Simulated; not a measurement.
Correlation energies from several functionals, in hartree. Species: Cr [Ar] 3d5 4s1; Mc [Rn] 5f14 6d10 7s2 7p3; Rf3+ [Rn] 5f14 7s1; Eu [Xe] 4f7 6s2; Cs [Xe] 6s1. Calculated with a radial shooting solver on a logarithmic mesh with Libxc functionals: non-relativistic Kohn-Sham, LDA (Slater exchange, Perdew-Wang correlation), spin-polarised, spherical densities, point nucleus. Every spin shell is full or empty, so the densities are truly spherical. Functionals are evaluated on that one density, not self-consistently.

functional        Cr       Mc     Rf3+       Eu       Cs
PW92         -1.9370  -12.518  -11.073  -6.1736  -5.2582
VWN5         -1.9468  -12.566  -11.116  -6.1997  -5.2805
PBEsol       -1.1354  -8.4605  -7.4149  -3.9698  -3.3406
P86          -1.1160  -8.5151  -7.4547  -3.9846  -3.3554
PW91         -1.0730  -8.1357  -7.1306  -3.7946  -3.1900
revTPSS      -1.0016  -7.6621  -6.7038  -3.5624  -2.9905
SCAN        -0.99240  -7.6722  -6.7343  -3.5704  -2.9549
Tao-Mo      -0.92340  -7.4842  -6.5483  -3.4245  -2.8561

Cost: 5 timed runs behind this took 0.15 to 0.32 s of wall time each (median 0.23 s), on one thread (processor not recorded).
